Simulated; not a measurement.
An input meant for C₈H₁₂AuN₄⁺ (charge 1, singlet; scaled by 1.12).

```yaml
crystal:
  periodic: [false, false, false]
  atoms:
    - {symbol: Au, position_ang: [-0.903999, 1.397273, 1.087475]}
    - {symbol: N, position_ang: [-0.325671, 0.325607, 2.931179]}
    - {symbol: C, position_ang: [-0.040233, -0.332310, 4.021388]}
    - {symbol: C, position_ang: [0.308607, -1.147319, 5.377840]}
    - {symbol: H, position_ang: [-0.730257, -1.628980, 5.858740]}
    - {symbol: H, position_ang: [0.822713, -0.384383, 6.211996]}
    - {symbol: H, position_ang: [1.102850, -2.068575, 5.128552]}
    - {symbol: N, position_ang: [1.527066, -0.552374, -0.613120]}
    - {symbol: C, position_ang: [2.776047, -0.428454, -0.995391]}
    - {symbol: C, position_ang: [4.328173, -0.275185, -1.471433]}
    - {symbol: H, position_ang: [4.407610, -0.326032, -2.709003]}
    - {symbol: H, position_ang: [5.019042, -1.189152, -0.993843]}
    - {symbol: H, position_ang: [4.791390, 0.811247, -1.089670]}
    - {symbol: N, position_ang: [-1.517314, 2.587492, -0.671459]}
    - {symbol: C, position_ang: [-1.957357, 3.253690, -1.703595]}
    - {symbol: C, position_ang: [-2.511678, 4.080479, -2.982145]}
    - {symbol: H, position_ang: [-3.688131, 3.756575, -3.213465]}
    - {symbol: H, position_ang: [-1.820027, 3.832007, -3.982930]}
    - {symbol: H, position_ang: [-2.466511, 5.299960, -2.752012]}
    - {symbol: N, position_ang: [-2.607381, -1.051687, -0.076625]}
    - {symbol: C, position_ang: [-2.030316, -2.039990, -0.717630]}
    - {symbol: C, position_ang: [-1.273003, -3.246401, -1.507146]}
    - {symbol: H, position_ang: [-0.059043, -2.991156, -1.556843]}
    - {symbol: H, position_ang: [-1.712977, -3.356325, -2.662214]}
    - {symbol: H, position_ang: [-1.439601, -4.326006, -0.918655]}
basis:
  gaussian: {orbitals: def2-SVP}
total_charge: 1
hamiltonian: {xc: {name: HF}}
correlation: {method: mp2, frozen_orbitals: {Au: 0}}
output: {forces: true}
```

```sh
$ dft run in.yaml --threads 6 --pin off --events-out ev --progress --plain --max-ram 7833MiB
```

Shortened log:

```
Functional definition: HF
Error: "frozen_orbitals" has no count for N
```

**Question.** Something in this input is off. What?

**Answer.** Frozen orbitals are typed for one element alone, and the program wants a count for each (the count typed has to fit that element's core, too). The program refused the input.

Run time: the run behind this (25 atoms in its input) lasted 0.1 s of wall time on 6 threads of Intel Xeon at 2.5 GHz. The host was shared, and the program was a development build.
